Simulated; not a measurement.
`N#[C][In]([F])[Cl]` + `Cc1ccc[nH]1` → `[CH3][In]([F])[Cl]` + `N#Cc1ccc[nH]1` at 700 K and 1 bar (formal exchange of groups at the In–C bond).

Calculated with an electronic-structure code (gas phase, PBE0-D4/def2-TZVP geometries, no zero-point term in ΔE). CCSD(T)/CBS adds triple-zeta CCSD(T) − MP2 to the extrapolated MP2 energy (def2 sets, frozen cores). def2 core potentials past Kr. For In outer-core shells are correlated without core-valence functions, which leaves a few kJ/mol of doubt a bond.

```
             species  CCSD(T)/CBS energy (Eh)  H − E (kJ/mol)  S (J/(mol·K))
`N#[C][In]([F])[Cl]`               -842.19796            85.7          442.3
       `Cc1ccc[nH]1`               -249.16948           366.6          432.1
`[CH3][In]([F])[Cl]`               -789.33016           163.8          455.6
     `N#Cc1ccc[nH]1`               -302.04267           287.8          427.8
```

H − E and S are ideal-gas, rigid-rotor, harmonic terms from PBE0-D4/def2-TZVP, for one conformer and one mirror image of each species. 1 Eh = 2625.50 kJ/mol, R = 8.31446 J/(mol·K).

Question: By hand: ΔE, ΔH, ΔS and ΔG.

Answer: ΔE = (-789.33016) + (-302.04267) − (-842.19796) − (-249.16948) = -0.00539 Eh = -14.2 kJ/mol. Δ(H − E) = 163.8 + 287.8 − 85.7 − 366.6 = -0.7, so ΔH = -14.9 kJ/mol. ΔS = 455.6 + 427.8 − 442.3 − 432.1 = 9.0 J/(mol·K). ΔG = -14.9 − 700 × (9.0)/1000 = -21.2 kJ/mol.

Question: By hand: the equilibrium constant, and the temperature at which ΔG would vanish if ΔH and ΔS stayed fixed.

Answer: log₁₀ K = −ΔG/(RT ln 10) = 1.6. ΔH and −TΔS have one sign here, so there is no such temperature.

TΔS isn't small against ΔH here. A doubt of 5 kJ/mol in ΔE shifts log₁₀ K by 0.4 here. Other conformers and mirror images would add mixing entropy, several J/(mol·K) or more a flexible species. Modes under 60 cm⁻¹, often nearly free rotors, make the harmonic entropy too high. These are equilibria of isolated gas molecules and say nothing of rates. Largest T1 diagnostic: 0.016 (customary marks: 0.02 for closed shells, 0.045 for open ones).

ΔS is within the doubt of such terms, so its sign, and with it that verdict, could turn.

Wall-clock times of runs on species here (5 to 13 atoms): PBE0-D4/def2-TZVP relaxation (4 runs), 16 to 27 s each; PBE0-D4/def2-TZVP vibrational analysis (4 runs), 81 s to 3.9 min each. They ran on 2 to 4 threads of Arm Neoverse V1 or Intel Xeon 6975P-C (where recorded). Some hosts were shared with other jobs. The program was a development build.
